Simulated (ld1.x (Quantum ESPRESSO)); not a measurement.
## Scattering properties, PAW potential for Np (Z = 93)

Np, PAW, made with ld1.x (Quantum ESPRESSO) 7.5 (LDA (PZ), scalar-relativistic). Core [Xe] 4f14 5d10, reference 5f4 6s2 6p6 6d1 7s2 7p0. Waves: 6s (bound): rcut 2.10, rcutus 2.75 bohr; 7s (bound): rcut 2.10, rcutus 2.75 bohr; 6p (bound): rcut 2.30, rcutus 2.80 bohr; 7p (bound, empty): rcut 2.30, rcutus 2.80 bohr; 6d (bound): rcut 3.05, rcutus 3.70 bohr; 6d channel at 1.1 Ry: rcut 3.05, rcutus 3.70 bohr; 5f (bound): rcut 1.50, rcutus 1.95 bohr; 5f channel at 0.05 Ry: rcut 1.50, rcutus 1.95 bohr. Local part: all-electron potential smoothed inside 3.55 bohr (lloc = -1). Core correction: Bessel-smoothed model core inside 1.65 bohr. Augmentation charge: PSQ, inside the norm-conserving radii.

The phase is arctan(r·u′/u) with u = r·R(r), unwrapped; energies in Ry, scanned from -6 to 5 Ry. A pole is an energy at which the radial function vanishes at the test radius. The pseudo phase is shifted by a multiple of π to meet the all-electron one at the reference energy, and phase errors are pseudo minus all-electron; the curves can meet again beyond the range given. Levels narrower than the energy grid can be missing from the lists of poles. n/a: not evaluated, since a narrow level or a reset projector energy made the automatic matching unsafe.

Task: For each channel, where are the poles, and over which energies does the pseudopotential scatter like the atom?

Result:

```
channel  radius (bohr)  reference energy (Ry)  poles, all-electron  poles, pseudo  unbroken range about the reference energy with phases within 0.05 rad  phase error 1 Ry above the reference energy (rad)
      s           4.00                  -0.33           0.46, 4.47     0.46, 3.80                                                                    n/a                                                n/a
      p           4.00                  -0.09          -1.75, 1.45    -1.75, 1.44                                                              below 2.8                                             -0.001
      d           4.00                  -0.18           0.13, 3.08     0.12, 2.61                                                              below 2.4                                             -0.002
      f           4.00                  -0.32          -0.30, 2.02    -0.30, 2.05                                                              below 3.0                                             +0.002
```

Phases in the d channel:

| E (Ry) | all-electron | pseudo |
| --- | --- | --- |
| -6.00 | 1.468 | 1.467 |
| -5.48 | 1.463 | 1.462 |
| -4.96 | 1.457 | 1.456 |
| -4.44 | 1.450 | 1.449 |
| -3.92 | 1.442 | 1.441 |
| -3.40 | 1.432 | 1.431 |
| -2.88 | 1.419 | 1.418 |
| -2.36 | 1.402 | 1.401 |
| -1.84 | 1.377 | 1.375 |
| -1.32 | 1.334 | 1.331 |
| -0.80 | 1.232 | 1.228 |
| -0.28 | 0.055 | 0.051 |
| 0.24 | -1.640 | -1.643 |
| 0.76 | -1.873 | -1.875 |
| 1.28 | -2.698 | -2.704 |
| 1.80 | -4.347 | -4.387 |
| 2.32 | -4.593 | -4.641 |
| 2.84 | -4.684 | -4.763 |
| 3.36 | -4.743 | -4.934 |
| 3.88 | -4.801 | -6.138 |
| 4.40 | -4.890 | -7.551 |
| 4.92 | -5.174 | -7.710 |

Timing: the run behind this needed 2.1 s on one thread (processor not recorded).
